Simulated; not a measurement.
`C[SiH2]O[SiH3]` and `C[SiH2][O][GeH2][CH3]` differ in one atom or group.

PBE0-D4/def2-TZVP geometries, multiplicity 1. Each molecule was computed in one conformer, which needn't be the lowest.

Scalar relativity is left out up to krypton.

```tsv
property	`C[SiH2]O[SiH3]`
size of the dipole moment (ωB97M-V/def2-TZVPP) / D	0.67
LUMO energy (PBE0/def2-TZVPP) / eV	0.09
HOMO–LUMO gap (PBE/def2-TZVPP) / eV	6.33
HOMO energy (PBE0/def2-TZVPP) / eV	-8.52
LUMO energy (PBE/def2-TZVPP) / eV	-0.78
HOMO energy (B3LYP/def2-TZVPP) / eV	-8.34
```

(1) What does the change do to each property? (Estimate.)

## Answers

(1) Computed: 
```tsv
property	`C[SiH2][O][GeH2][CH3]`	shift
size of the dipole moment (ωB97M-V/def2-TZVPP) / D	1.95	1.28
LUMO energy (PBE0/def2-TZVPP) / eV	0.41	0.32
HOMO–LUMO gap (PBE/def2-TZVPP) / eV	6.15	-0.18
HOMO energy (PBE0/def2-TZVPP) / eV	-8.03	0.49
LUMO energy (PBE/def2-TZVPP) / eV	-0.48	0.30
HOMO energy (B3LYP/def2-TZVPP) / eV	-7.82	0.52
```

With PBE0 the HOMO rises by 0.49 eV and the LUMO rises by 0.32 eV, so the gap narrows by about 0.17 eV. PBE moves the HOMO by 0.48 eV and ωB97M-V by 0.51 eV. Dipoles are sizes alone; their direction can turn.

B3LYP here is the variant with VWN-RPA as its local correlation; programs differ in this.

Positive LUMOs are unbound, so they and the gaps depend on the basis.

Wall times of runs on species here (12 to 15 atoms): PBE0-D4/def2-TZVPP single point (2 runs), 6 to 6.5 s each on 2 threads, plus one NVIDIA H100 GPU for one of the runs; PBE0-D4/def2-TZVP vibrational analysis, 6.1 min on 2 threads. The processor was AMD EPYC 7R13 (where recorded). Some hosts and some GPUs were shared, so the times are rough. The program was a development build.
